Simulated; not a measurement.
The gradient vanishes at this geometry of NH4.

```xyz
5

N      0.0000     0.0000     0.0000
H      1.2601     0.0000     0.0000
H      0.0000     0.9998     0.0000
H     -1.2601     0.0000     0.0000
H      0.0000    -0.9998     0.0000
```
Charge 0, spin multiplicity 2.

Q: Is this stationary point a minimum or a saddle point for B3LYP (VWN5)-D3(BJ)/def2-TZVP, unrestricted? Give the evidence from the Hessian.

A: Saddle of order 2, 2174i, 1700i cm⁻¹. Vibrational wavenumbers (cm⁻¹): 2174i, 1700i, 154, 1179, 1333, 1692, 1715, 3485, 3824. The lowest imaginary mode moves mainly H2, H4, H3, H5. Stepping along the imaginary modes and relaxing lowers the energy by 261.1 kJ/mol: it ends as a complex of H3N + H (closest contact N1···H2 2.2 Å), SMILES N.[H], and the point group is then C3v (minimum). The finite-difference Hessian keeps the D3 coordination weights fixed. At the final point <S²> = 0.75. At the end point: Which piece holds the spin is not read from the run.
